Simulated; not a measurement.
Consider the hydrogenolysis of the Sn–C bond: `B[CH2][SnH2][CH3]` + H₂ → `[CH3][SnH3]` + `BC`.

Gas-phase electronic energies from the program, PBE0-D4/def2-TZVP geometries. CCSD(T)/CBS is the MP2 limit (def2-TZVPP, def2-QZVPP) plus CCSD(T) − MP2 in def2-TZVPP, frozen cores. This one scheme is used for every species. Functionals use def2-TZVPP. def2 core potentials past Kr. For Sn outer-core shells are correlated without core-valence functions, which leaves a few kJ/mol of doubt a bond. One conformer a species, not always the lowest.

**Question.** Is it downhill or uphill in electronic energy at CCSD(T)/CBS, and by how much? (Best estimate.)

**Answer.** The program gave: Uphill: ΔE = +1.2 kcal/mol.

**Question.** What do these levels give: PBE-D4, ωB97X-V, PBE, PBE0, CCSD/def2-TZVPP, HF/def2-QZVPP? (An estimate is asked.)

**Answer.** Computed: PBE-D4 0.3, ωB97X-V -3.0, PBE -1.6, PBE0 -3.1, CCSD/def2-TZVPP -2.5, HF/def2-QZVPP -10.8 kcal/mol.

Largest T1 diagnostic among the species: 0.012.

In def2-TZVPP, CCSD(T) changes the Hartree–Fock value by +10.5 kcal/mol (the triples alone add +2.0 kcal/mol) and MP2 changes it by +13.2 kcal/mol. The D4 term adds +3.0 kcal/mol with B3LYP and +1.7 kcal/mol with PBE0; it sums over pairs of atoms, weighted by their polarisabilities, and B3LYP, whose exchange is more repulsive, gets the larger term.

B3LYP here is the variant with VWN-RPA as its local correlation; programs differ in this.

Wall times of runs on species here (2 to 13 atoms): PBE0-D4/def2-TZVPP single point (4 runs), 0.05 to 3.2 s each on 2 to 4 threads; PBE0-D4/def2-TZVP vibrational analysis (3 runs), 0.15 to 38 s each on 2 threads. The processor was Arm Neoverse V1 (where recorded). Some hosts were shared, and the program was a development build.
